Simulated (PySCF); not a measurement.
Job file and geometry (Å, from GFN2-xTB) of an NMR shielding run on `InChI=1S/C7H9NOS/c1-3-5-4-8-7(9)6(5)10-2/h1,5-6H,4H2,2H3,(H,8,9)/t5-,6-/m1/s1`, PySCF, GIAO PBE0/pcSseg-1 NMR shielding, non-relativistic, gas phase; density fitting, a coarse starting grid and PySCF grid level 2 are the driver's defaults:

```
$ OMP_NUM_THREADS=1 python probes_run.py task.json out

{"job": {"kind": "nmr", "xc": "PBE0", "basis": "pcSseg-1"}, "charge": 0, "multiplicity": 1}
C     -2.413627     2.063273    -1.021335
C     -1.799451     1.037511    -0.981248
C     -1.057109    -0.203218    -0.936765
C     -1.547321    -1.171266     0.158099
N     -0.364520    -1.949229     0.432531
C      0.792084    -1.370320     0.050716
O      1.904041    -1.815879     0.219091
C      0.426428    -0.040752    -0.590287
S      0.681002     1.225864     0.724804
C      2.493424     1.223818     0.744725
H     -2.943518     2.967697    -1.052949
H     -1.126091    -0.695113    -1.915377
H     -2.367914    -1.806371    -0.181848
H     -1.870392    -0.608608     1.043602
H     -0.382638    -2.773006     1.010837
H      1.056789     0.234525    -1.434746
H      2.796034     1.807231     1.607904
H      2.847407     0.200636     0.835747
H      2.865568     1.682458    -0.167888
```

Question: Write the output of this run.

Answer: 
```
coarse grid: 16960 points
cycle   1  E = -799.3750154672  dE =  1.737e+00  |g| = 8.646e-01  |ddm| = 4.286e+00
cycle   2  E = -798.8875177481  dE =  4.875e-01  |g| = 1.795e+00  |ddm| = 2.691e+00
cycle   3  E = -799.5196243215  dE = -6.321e-01  |g| = 2.102e-01  |ddm| = 2.001e+00
cycle   4  E = -799.5285806494  dE = -8.956e-03  |g| = 8.282e-02  |ddm| = 2.715e-01
cycle   5  E = -799.5296869264  dE = -1.106e-03  |g| = 4.214e-02  |ddm| = 8.642e-02
cycle   6  E = -799.5300786872  dE = -3.918e-04  |g| = 1.155e-02  |ddm| = 3.599e-02
cycle   7  E = -799.5301080724  dE = -2.939e-05  |g| = 3.920e-03  |ddm| = 1.215e-02
cycle   8  E = -799.5301112599  dE = -3.188e-06  |g| = 6.360e-04  |ddm| = 3.901e-03
final grid: 160752 points
cycle   9  E = -799.6030779296  dE = -2.994e-05  |g| = 1.325e-02  |ddm| = 4.847e-02
cycle  10  E = -799.6029931492  dE =  8.478e-05  |g| = 2.471e-02  |ddm| = 3.248e-02
cycle  11  E = -799.6031129713  dE = -1.198e-04  |g| = 3.072e-03  |ddm| = 2.247e-02
cycle  12  E = -799.6031149674  dE = -1.996e-06  |g| = 4.736e-04  |ddm| = 2.698e-03
cycle  13  E = -799.6031150038  dE = -3.632e-08  |g| = 2.876e-04  |ddm| = 6.370e-04
cycle  14  E = -799.6031150224  dE = -1.862e-08  |g| = 8.310e-05  |ddm| = 2.733e-04
cycle  15  E = -799.6031150241  dE = -1.711e-09  |g| = 1.806e-05  |ddm| = 1.035e-04
cycle  16  E = -799.6031150242  dE = -7.185e-11  |g| = 5.645e-06  |ddm| = 2.293e-05
converged SCF energy = -799.6031150242

GIAO shielding tensors (ppm)
atom      isotropic    diamagn.    paramagn.     s11        s22        s33       span
  0 C      104.762     259.127    -154.365     31.933     37.008    245.345    213.412
  1 C      102.361     258.260    -155.899      5.131      6.161    295.791    290.660
  2 C      153.045     245.882     -92.837    133.841    159.277    166.016     32.175
  3 C      137.565     245.028    -107.462    116.813    131.165    164.718     47.905
  4 N      147.145     329.343    -182.198     55.799    144.548    241.087    185.288
  5 C       12.416     248.355    -235.939    -73.176     40.145     70.279    143.456
  6 O      -45.135     398.491    -443.626   -314.371   -153.305    332.270    646.640
  7 C      135.253     253.280    -118.027    124.139    130.229    151.392     27.252
  8 S      521.825    1057.309    -535.484    368.562    436.242    760.672    392.110
  9 C      168.610     251.430     -82.820    152.774    165.673    187.384     34.610
 10 H       29.936      34.790      -4.854     24.477     25.013     40.317     15.840
 11 H       28.234      27.728       0.506     23.999     25.916     34.786     10.787
 12 H       28.222      27.769       0.452     23.657     26.754     34.254     10.597
 13 H       28.057      28.770      -0.713     25.364     26.599     32.206      6.842
 14 H       27.695      31.311      -3.616     22.222     24.488     36.376     14.154
 15 H       28.927      32.783      -3.856     24.631     27.768     34.382      9.750
 16 H       29.987      29.036       0.951     24.660     26.695     38.606     13.946
 17 H       28.233      30.405      -2.172     20.760     29.119     34.819     14.059
 18 H       29.577      29.915      -0.338     23.960     27.251     37.519     13.560
```

Question: Turn these shieldings into chemical shifts. Referencing at the same level of theory: 13C (σ = 186.93 ppm), 1H (σ = 31.72 ppm) vs TMS; NH3 for 15N (σ = 267.73 ppm); H2O for 17O (σ = 336.08 ppm); 33S (σ = 503.73 ppm) against CS2.

Answer: Averaging equivalent atoms: C 5: 174.5; C 1: 84.6; C 0: 82.2; C 7: 51.7; C 3: 49.4; C 2: 33.9; C 9: 18.3; N 4: 120.6; O 6: 381.2; S 8: -18; H 14: 4.02; H 13: 3.66; H 12: 3.50; H 11: 3.48; H 15: 2.79; H 16/17/18: 2.45; H 10: 1.78 ppm. Unscaled 17O shifts of doubly bonded oxygen tend to come out too high, by tens of ppm or more. Experimental scales use liquid or dissolved standards, which lie at an offset from isolated NH3 (liquid NH3: subtract about 20 ppm) and H2O (liquid H2O: subtract about 36 ppm).

Size and cost of the density-fitted run: 222 basis functions, 46 s wall time on 1 thread of an Arm Neoverse V1, shared host; peak memory 1 GiB.
